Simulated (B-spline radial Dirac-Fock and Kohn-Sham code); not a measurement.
## Satellites and hypersatellites of the K lines of Md⁺

System: mendelevium as Md⁺, configuration [Rn] 5f14 (not the ground configuration).

The computed values come from a radial finite-basis atomic code: multi-electron Dirac-Fock with separately optimised hole states, Breit and Lamb-shift corrections added in first order. Each two-hole energy is an average over J within one jj subconfiguration, not an observable level; in light atoms, where LS coupling holds, the j-resolved values are not observed lines, and for a K spectator the Kα1 hypersatellite is nearly forbidden. No correlation.

Lines without a spectator: Kα2 (K-L2) 118084.1 eV, Kα1 (K-L3) 124166.8 eV, Kβ3 (K-M2) 138513.7 eV, Kβ1 (K-M3) 139960.1 eV. Shifts in eV with one spectator hole (a dash: not computed, or left out as unreliable):

```tsv
spectator hole	Kα2	Kα1	Kβ3	Kβ1
K (1s)	+1672.1	+1937.2	+2210.3	+2274.7
L2 (2p1/2)	+251.1	+382.4	–	+623.9
L3 (2p3/2)	+117.3	+155.2	+341.7	–
M2 (3p1/2)	–	+68.6	+108.8	+131.6
M3 (3p3/2)	+21.23	–	+67.1	+72.8
M4 (3d3/2)	+5.48	+4.43	–	–
M5 (3d5/2)	-1.06	+5.75	–	–
```
